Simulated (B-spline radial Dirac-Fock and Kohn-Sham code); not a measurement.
## Cross section and asymmetry of the 6p1/2 subshell of Sg⁵⁺

System: the Sg⁵⁺ ion, [Rn] 5f14 6d1 (predicted ground configuration). The computed 6p1/2 threshold is 122.5 eV; without correlation, outer thresholds are uncertain by 1 to 2 eV. With an open shell the threshold is an average over the terms of the final ion.

Model: a relativistic central-field model (Hartree-Slater potential of the initial state, Latter tail, multipole expansion of the photon field, Dirac-Fock thresholds). Program: a radial atomic solver. Interchannel coupling and autoionising resonances are not included, so magnitudes near threshold are approximate.

| kinetic energy (eV) | σ (Mb) | β |
| --- | --- | --- |
| 1.5 | 0.623 | 1.98 |
| 2.3 | 0.612 | 1.98 |
| 3.7 | 0.596 | 1.97 |
| 5.7 | 0.571 | 1.95 |
| 9.0 | 0.534 | 1.93 |
| 14.0 | 0.483 | 1.90 |
| 21.9 | 0.416 | 1.85 |
| 34.2 | 0.331 | 1.78 |
| 53.5 | 0.236 | 1.66 |
| 83.7 | 0.141 | 1.47 |
| 130.9 | 0.0771 | 1.21 |
| 204.6 | 0.0374 | 0.84 |
| 319.9 | 0.0165 | 0.38 |

The cross section shows no minimum in this range. It is largest at the lowest energy, 0.623 Mb. β ranges from 0.17 (at 400.0 eV) to 1.98.
